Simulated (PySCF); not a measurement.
The same groups moved round the core (azulene cyano). Isolated molecules, 0 K electronic values unless said otherwise. Strings in code marks are SMILES.

The T1 excitation (TDA) from two functionals at the same geometries (B3LYP-D3(BJ)/def2-SVP), both in PySCF: PBE-D3(BJ)/def2-TZVP and B3LYP-D3(BJ)/def2-TZVP. B3LYP has the VWN-RPA correlation part, as in Gaussian. Excitations are Tamm–Dancoff values on a coarser integration grid. The basis has no diffuse functions, so Rydberg states are missing or too high.

```json
[
 {"species": "`N#Cc1cc2cccccc-2c1`", "PBE-D3(BJ)/def2-TZVP (eV)": "1.83"},
 {"species": "`c1(C#N)ccc2cccc-2cc1`", "PBE-D3(BJ)/def2-TZVP (eV)": "1.68"},
 {"species": "`N#Cc1ccc2cccccc1-2`", "PBE-D3(BJ)/def2-TZVP (eV)": "1.92"},
 {"species": "`N#Cc1ccccc2cccc1-2`", "PBE-D3(BJ)/def2-TZVP (eV)": "1.70"}
]
```

What does B3LYP-D3(BJ)/def2-TZVP give for each?


- `N#Cc1cc2cccccc-2c1`: 1.90
- `c1(C#N)ccc2cccc-2cc1`: 1.73
- `N#Cc1ccc2cccccc1-2`: 2.04
- `N#Cc1ccccc2cccc1-2`: 1.74
Over these rows, drawn at random from the members with no instability flagged (it was tested for open shells, ions and some series alone), PBE minus B3LYP-D3(BJ): mean -0.07 eV, from -0.12 eV to -0.05 eV.
